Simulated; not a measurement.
C3H7N, SMILES `[H]/N=C\CC` (C–C–C–N torsion 122°) (charge 0, multiplicity 1).

Cartesian coordinates (Å):
SMILES: [H]/N=C\CC
```xyz
11

C     -1.3177    -0.2629     0.1388
C     -0.0178    -0.2521    -0.6574
C      0.9676     0.7309    -0.1074
N      2.1407     0.5125     0.3065
H     -2.0422    -0.9481    -0.3049
H     -1.1426    -0.5751     1.1706
H     -1.7713     0.7311     0.1639
H      0.4343    -1.2486    -0.6778
H     -0.2337     0.0256    -1.6963
H      0.6100     1.7663    -0.0519
H      2.3726    -0.4796     0.2147
```
Charge 0, spin multiplicity 1.

Frozen-core energies in 6-31g from the program at a geometry from PBE0-D3(BJ)/def2-TZVP; the HF reference has <S^2> = 0.00 and the T1 diagnostic is 0.009.

| level | energy (Ha) |
|---|---|
| HF | -172.02696 |
| MP2 | -172.40951 |
| CCSD | -172.45131 |

Q: Estimate the energies of CCSD(T), CCSDT and CCSDT(Q), and give each level's difference from CCSDT(Q).

A: 
```csv
level,energy (Ha),difference from CCSDT(Q) (mHa)
MP2,-172.40951,54.30
CCSD,-172.45131,12.50
CCSD(T),-172.46224,1.57
CCSDT,-172.46281,1.00
CCSDT(Q),-172.46381,0.00
```
